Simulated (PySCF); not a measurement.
Ground-state electric properties of a mixed set of molecules.

All values: B3LYP/def2-SVPD (PySCF) at PBE0-D3(BJ)/def2-SVP geometries, gas phase, one conformer each. Core orbitals are frozen in the response; Δα² is half the sum of the squared differences of the principal polarisabilities. Atoms past krypton carry effective core potentials.

(1) Rank by mean static polarisability, highest first.
A. `N[SiH2]C(F)(F)F`
B. `OC[c-]12->[Zr+]345([Cl])([Cl])([Cl])<-[cH]([cH]->3[cH]->41)[cH]->52`
C. `CP(C)P(F)F`
D. `CCC[SiH2][SiH2]O[SiH3]`
E. `C=C[C@H](C)N`

(2) Rank by HOMO–LUMO gap, highest first.
A. `CCC[SiH2][SiH2]O[SiH3]`
B. `OC[c-]12->[Zr+]345([Cl])([Cl])([Cl])<-[cH]([cH]->3[cH]->41)[cH]->52`
C. `N[SiH2]C(F)(F)F`
D. `CP(C)P(F)F`
E. `CC[C@H](F)C(F)(F)C(=O)Cl`

(3) Rank by HOMO energy, highest first.
A. `CC[C@H](F)C(F)(F)C(=O)Cl`
B. `CCC[SiH2][SiH2]O[SiH3]`
C. `C=C[C@H](C)N`
D. `OC[c-]12->[Zr+]345([Cl])([Cl])([Cl])<-[cH]([cH]->3[cH]->41)[cH]->52`
E. `CP(C)P(F)F`

Results:

(1) B (22.31 Å³), D (18.63 Å³), C (11.89 Å³), E (9.11 Å³), A (7.56 Å³).

(2) C (7.45 eV), A (6.66 eV), E (6.51 eV), D (5.71 eV), B (5.31 eV).

(3) E (-6.61 eV), C (-6.76 eV), B (-7.40 eV), D (-7.72 eV), A (-8.88 eV).

All values together:

```csv
SMILES,formula,μ (D),HOMO (eV),LUMO (eV),α (Å³),Δα (Å³),electrons,α per electron (Å³),ΔSCF removal energy (eV)
OC[c-]12->[Zr+]345([Cl])([Cl])([Cl])<-[cH]([cH]->3[cH]->41)[cH]->52,C6H7Cl3OZr,4.45,-7.72,-2.41,22.31,3.20,142,0.157,–
CCC[SiH2][SiH2]O[SiH3],C3H14OSi3,1.29,-7.40,-0.74,18.63,5.65,82,0.227,9.29
C=C[C@H](C)N,C4H9N,1.45,-6.76,0.01,9.11,2.99,40,0.228,–
CP(C)P(F)F,C2H6F2P2,3.04,-6.61,-0.90,11.89,3.31,66,0.180,8.74
N[SiH2]C(F)(F)F,CH4F3NSi,2.58,-7.82,-0.37,7.56,0.88,58,0.130,10.25
CC[C@H](F)C(F)(F)C(=O)Cl,C5H6ClF3O,2.34,-8.88,-2.37,12.00,4.40,88,0.136,11.02
```

Conformers: `OC[c-]12->[Zr+]345([Cl])([Cl])([Cl])<-[cH]([cH]->3[cH]->41)[cH]->52` (singlet state); `[CH3:1][CH2:2][CH2:3][SiH2:4][SiH2:5][O:6][SiH3:7]` with C1–C2–C3–Si4 179°, C2–C3–Si4–Si5 59°, C3–Si4–Si5–O6 176°, Si4–Si5–O6–Si7 47°; `[CH2:1]=[CH:2][C@H:3]([CH3:4])[NH2:5]` with C1–C2–C3–C4 -110°, C2–C3–N5–H 63° and 179°; `[CH3:1][P:2]([CH3:3])[P:4]([F:5])[F:6]` with C1–P2–P4–F5 72°; `[NH2:1][SiH2:2][C:3]([F:4])([F:5])[F:6]` with H–N1–Si2–C3 74° and -74°; `[CH3:1][CH2:2][C@H:3]([F:4])[C:5]([F:6])([F:7])[C:8](=[O:9])[Cl:10]` with C1–C2–C3–F4 -63°, C2–C3–C5–F6 -64°, C3–C5–C8–O9 46°.

A dash marks a removal energy that wasn't run or isn't settled.

**Question.** How closely does the mean polarisability follow the number of electrons in this set?

**Answer.** The correlation coefficient is 0.87; α per electron runs from 0.130 to 0.228 Å³.

Time and hardware: 6 timed runs behind this (TDDFT B3LYP/def2-SVPD; inputs of 10 to 21 atoms) took 35 s to 19 min of wall time each (median 3.1 min), on one thread of Arm Neoverse V2 or Intel Xeon at 2.5 GHz (where recorded). Some hosts were shared with other jobs, which can slow a run.
